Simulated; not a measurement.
Values are calculated unless marked as measured or tabulated.
Valence configurations of Np III (all share [Rn]). Level of theory: scalar-relativistic Kohn-Sham, PBE, spin-polarised, spherical densities, finite nucleus; open shells are filled with parallel spins first (spin-orbit coupling, left out, can overturn this in heavy ions); Fermi nuclear charge, rms radius 5.7436 fm (a radial shooting solver on a logarithmic mesh with Libxc functionals). Energies are relative to 5f5; eigenvalues in eV for spin up.

valence      E (eV)  moment (Bohr magnetons)    e(5f)    e(6d)    e(7p)    e(7s)
5f5           0.000                        5  -15.257        -        -        -
5f4 7s1       2.107                        5  -20.006        -        -  -16.426
5f4 6d1       2.677                        5  -18.449  -14.890        -        -
5f4.5 7p0.5   3.161                        5  -18.213        -  -10.932        -
5f3 6d2       7.287                        5  -21.840  -16.259        -        -
5f4 7p1       7.339                        5  -21.296        -  -11.948        -
5f3 7s2       8.432                        3  -25.202        -        -  -17.653
5f3 7p2      19.000                        5  -27.726        -  -13.760        -
5f1 7s1 7p3  50.455                        5  -40.210        -  -16.242  -23.273
5f1 7p4      59.268                        3  -41.508        -  -16.459        -

NIST lists [Rn] 5f5 as the ground configuration; this level of theory agrees among the configurations tried. The energies are those of spherical high-spin densities, not of single terms.

Timing: 10 timed runs behind this needed 0.32 to 0.66 s of wall time each (median 0.6 s), on one thread (processor not recorded).
